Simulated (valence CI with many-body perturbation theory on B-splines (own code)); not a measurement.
The numbers below are computed, except where a source is named.
## Fl41+: what the settings do

Method: valence CI with perturbative core correlation (CI+MBPT): five valence electrons over a frozen Dirac-Fock core [Xe] 4f14, a basis of 6 s, 6 p, 5 d, 5 f, 1 g functions for each j, with the one-electron correlation potential Σ1, the two-electron term Σ2, the three-electron term Σ3, Breit, model QED; selected CI, second order for the rest, scaled by the run's own slope (own B-spline code, finite nucleus).

No measured spectrum was set against this ion. As an estimate, large intervals hold to a few tenths of a per cent, small ones and those within an open d or f shell to about a per cent. Only levels of the ground parity were solved; by the run's estimate the other parity begins above the list, which can be wrong where configurations are misplaced. The start configuration was taken from a lighter ion of the sequence.

The reference run has the lowest level (5d3/2^4 5d5/2) J=5/2 and an ionisation energy of 1526.22 eV. Its largest variational space holds 9999 state functions.

Levels are named by their leading jj configuration (3d3/2^4 stands for four electrons in 3d with j = 3/2), which in mixed levels can hold well under half, so a name can repeat and another be missing. Letters in brackets count levels of one name in rising energy.

| Level | Reference (cm⁻¹) | Shift (cm⁻¹) |
| --- | --- | --- |
| (5d3/2^3 5d5/2^2) J=5/2 [a] | 318305 | +3883 |
| (5d3/2^3 5d5/2^2) J=7/2 [a] | 349027 | +4109 |
| (5d3/2^3 5d5/2^2) J=3/2 [a] | 353439 | +3791 |
| (5d3/2^3 5d5/2^2) J=11/2 | 357014 | +4655 |
| (5d3/2^3 5d5/2^2) J=9/2 | 369228 | +4354 |
| (5d3/2^3 5d5/2^2) J=5/2 [b] | 378808 | +4101 |
| (5d3/2^3 5d5/2^2) J=7/2 [b] | 389565 | +4147 |
| (5d3/2^3 5d5/2^2) J=1/2 | 390354 | +3903 |
| (5d3/2^3 5d5/2^2) J=3/2 [b] | 438886 | +3771 |
| (5d3/2^2 5d5/2^3) J=5/2 [a] | 663820 | +7654 |
| (5d3/2^2 5d5/2^3) J=7/2 [a] | 688972 | +7947 |
| (5d3/2^2 5d5/2^3) J=11/2 | 694123 | +8461 |

The ionisation energy moves by +0.78 eV.

(1) Which of these changes was made?
A. QED terms on → off; Davidson tolerance 2e-05 → 0.0003
B. orbitals per symmetry with explicit Σ2 and valence Breit (the others get mean screening factors) 5 → 4
C. Breit term on → off; QED terms on → off

Answers

(1) C. Breit term on → off; QED terms on → off.

Run times: 4 timed runs behind this needed 81 to 86 s of wall time each, on one thread of Arm Neoverse V1. The hosts were shared, so the times are rough.
